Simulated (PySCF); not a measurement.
Mo(C(OH)H)(CO)5, C6H2MoO6 (singlet state).
Bonds: Mo1–C2, Mo1–C6, Mo1–C8, Mo1–C10, Mo1–C12, Mo1–C14, C2–O3, C6–O7, C8–O9, C10–O11, C12–O13, C14–O15. Hydrogens: H4 on C2; H5 on O3.

Method: PySCF 2.14.0, PBE0-D3(BJ)/def2-SVP geometry optimisation, gas phase, def2 core potentials past Kr.

(1) How far are the bound atoms from Mo1?

(2) List the angles at Mo1.

(3) What is the shape at Mo1?

(4) What are the other bond lengths?

(5) Give some angles away from the centre.

Results:

(1) 6 atoms: C14 2.045 Å, C10 2.048 Å, C12 2.049 Å, C8 2.052 Å, C6 2.066 Å, C2 2.086 Å. The nearest atom not counted as bound is H4, at 2.85 Å.

(2) 
```
      angle  degrees  distance of the outer atoms (Å)
  C2–Mo1–C6    178.8                             4.15
 C8–Mo1–C10    178.6                             4.10
C12–Mo1–C14    178.5                             4.09
 C8–Mo1–C14     92.0                             2.95
 C6–Mo1–C12     91.4                             2.94
C10–Mo1–C12     91.2                             2.93
  C6–Mo1–C8     90.9                             2.94
 C6–Mo1–C10     90.1                             2.91
 C6–Mo1–C14     90.1                             2.91
 C2–Mo1–C12     89.7                             2.92
  C2–Mo1–C8     89.6                             2.92
 C2–Mo1–C10     89.4                             2.91
C10–Mo1–C14     88.9                             2.87
 C2–Mo1–C14     88.8                             2.89
 C8–Mo1–C12     87.8                             2.84
```

(3) Octahedral: the three widest angles are 178.8°, 178.6° and 178.5°, the others run from 87.8° to 92.0°. The Mo–C distances aren't all alike: 2.045 to 2.086 Å.

(4) C2–O3 1.314 Å; C6–O7 1.144 Å; C8–O9 and 3 like bonds 1.144 Å. (A selection.)

(5) Mo1–C2–O3 126.8°, Mo1–C6–O7 179.8°, Mo1–C8–O9 178.8°.

Point group: near Cs, missed by 0.25 Å at most; the miss may be what the optimiser left on a soft mode. Charge 0, singlet. PBE0-D3(BJ)/def2-SVP frequencies: not computed here.

Time: 4.1 min of wall time; peak memory 1.1 GiB. Hardware: Intel Xeon Platinum 8488C, one thread, shared host. This is the geometry optimisation.
